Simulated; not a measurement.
C3H6N3O3V⁻, that is fac-V(H2O)3(CN)3 with one electron more. Total charge -1; quartet. Geometry PBE-D4/def2-SVP.

```xyz
16

V     0.095    0.116    0.000
O     0.705   -1.987    0.586
H     1.088   -1.619    1.418
H     1.458   -1.920   -0.048
C    -0.769    1.933   -0.592
N    -1.547    2.754   -0.959
O    -1.782    0.064    1.269
H    -2.021    0.951    0.907
H    -1.229    0.292    2.054
C     1.739   -0.136   -1.279
N     2.505   -0.589   -2.068
O    -0.989   -0.579   -1.865
H    -0.119   -0.607   -2.330
H    -1.283    0.352   -2.011
C     0.939    0.514    1.880
N     1.211    0.460    3.036
```

The name describes the triplet; other states may take another shape.

Estimate the α-spin orbital energies around the gap (eV) with PBE-D4/def2-TZVP, PBE0-D4/def2-TZVP.


| orbital | PBE-D4/def2-TZVP | PBE0-D4/def2-TZVP |
| --- | --- | --- |
| HOMO−5 | -3.86 | -5.48 |
| HOMO−4 | -3.68 | -5.21 |
| HOMO−3 | -3.68 | -5.21 |
| HOMO−2 | -0.58 | -2.31 |
| HOMO−1 | -0.58 | -2.31 |
| HOMO | -0.38 | -2.16 |
| LUMO | 2.04 | 3.21 |
| LUMO+1 | 2.04 | 3.45 |
| LUMO+2 | 2.41 | 3.45 |
| LUMO+3 | 3.43 | 4.43 |
| LUMO+4 | 3.44 | 4.77 |
| LUMO+5 | 3.61 | 4.77 |
| β HOMO | -3.54 | -5.09 |
| β LUMO | 1.44 | 2.87 |

Wall-clock times with 16 atoms in the input: PBE-D4/def2-TZVP single point, 5.5 s; PBE0-D4/def2-TZVP single point, 15 s. They ran on 4 threads of Intel Xeon 6975P-C. Launch command: `dft run in.yaml --threads 4 --pin off --events-out ev --progress --plain --max-ram 9574MiB`. Each time covers all that its run computed. The hosts were shared, so the times are rough. The program was a development build.
